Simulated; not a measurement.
Polarisabilities and homonuclear dispersion coefficients (atomic units). All-electron calculation, non-relativistic Kohn-Sham, LDA (Slater exchange, Perdew-Wang correlation), spin-unpolarised, spherical densities, point nucleus. Program: a radial shooting solver on a logarithmic mesh with Libxc functionals. Response by self-consistent Sternheimer equations with the Hartree and adiabatic LDA kernel. For heavy and open-shell atoms this level of theory can miss by tens of per cent. "Uncoupled" leaves out the induced potential. Quadrupole and octupole values are given only where no p, d or f shell is open. The Sternheimer factor gamma scales a distant field gradient at the nucleus by 1 - gamma.

species       configuration  alpha1 (bohr^3)  alpha1, uncoupled  alpha2 (bohr^5)  alpha3 (bohr^7)     C6       C8  Sternheimer gamma  recommended alpha1
Mg                 [Ne] 3s2            71.39              122.2            869.8            16740  623.0    43800             -0.183        71.2 +/- 0.4
Cs                 [Xe] 6s1            414.5              540.9            15720           583700   7121  1400000              -33.1       400.9 +/- 0.7
Cf            [Rn] 5f10 7s2            225.4              439.4                -                -   3993        -                  -          122 +/- 20
Pa2+           [Rn] 5f2 6d1            18.94              29.86                -                -  158.5        -                  -                   -
Sn        [Kr] 4d10 5s2 5p2            63.45              97.37                -                -  703.0        -                  -            53 +/- 6
Hg+      [Xe] 4f14 5d10 6s1            25.96              44.70            148.5             1781  180.7     5760              -46.6                   -
Ce2+               [Xe] 4f2            12.21              25.56                -                -  74.26        -                  -                   -

Recommended values: Schwerdtfeger and Nagle, table of static dipole polarisabilities (2023 update), measured or computed.

Beside tabulated values, note that relativity, absent from the non-relativistic runs, is large for the heavy elements, and spin-unpolarised runs miss the spin-polarisation part of the exchange energy of open shells.

Run times: 7 timed runs behind this took 0.7 to 3.5 s of wall time each (median 0.92 s), on one thread (processor not recorded).
